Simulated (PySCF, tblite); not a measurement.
Isomers of C6H11NSSi2. Method: GFN2-xTB as coded in tblite; computed harmonic values from a numerical Hessian at the method's own geometry, unscaled. Errors from tens to a few hundred cm⁻¹ against measured bands are possible. Modes of hydrogen on silicon and sulfur can be 10 to 20 % off. One conformer each.

Electronic energies: PBE0/pcSseg-1 single points on the GFN2-xTB geometries (PySCF, gas phase).

| SMILES | electronic energy, lowest = 0 (kJ/mol) |
| --- | --- |
| CC(=S)C1=C[Si@@H](N[SiH3])C=C1 | 162.8 |
| S[SiH2][SiH2]Nc1ccccc1 | 30.3 |
| [SiH3]N[SiH2]Sc1ccccc1 | 0.0 |

Problem. How do GFN2-xTB zero-point energies change the relative energies?

Solution. 
| SMILES | ZPE (kJ/mol) | of it from modes above 1550 cm⁻¹ | electronic (kJ/mol) | with ZPE, lowest = 0 (kJ/mol) | lowest mode (cm⁻¹) | rings |
| --- | --- | --- | --- | --- | --- | --- |
| [SiH3]N[SiH2]Sc1ccccc1 | 382.5 | 199.9 | 0.0 | 0.0 | 10 | 1 |
| S[SiH2][SiH2]Nc1ccccc1 | 382.9 | 199.3 | 30.3 | 30.7 | 21 | 1 |
| CC(=S)C1=C[Si@@H](N[SiH3])C=C1 | 383.6 | 194.1 | 162.8 | 163.9 | 19 | 1 |

The zero-point energies span 1.1 kJ/mol, from `[SiH3]N[SiH2]Sc1ccccc1` to `CC(=S)C1=C[Si@@H](N[SiH3])C=C1`. The order is unchanged.

Problem. And how do the electronic energies of GFN2-xTB itself compare?

Solution. `[SiH3]N[SiH2]Sc1ccccc1` 0.0; `S[SiH2][SiH2]Nc1ccccc1` 65.4; `CC(=S)C1=C[Si@@H](N[SiH3])C=C1` 248.4 kJ/mol, lowest = 0. Against the energies above, taken from the same isomer `[SiH3]N[SiH2]Sc1ccccc1`, the largest difference is 85.6 kJ/mol.

Wall time of the runs with 21 atoms in the input: PBE0/pcSseg-1 NMR shielding in PySCF (3 runs), 1.8 to 2.8 min each. They ran on one thread of Arm Neoverse N1. The hosts were shared with other jobs, which can slow a run.
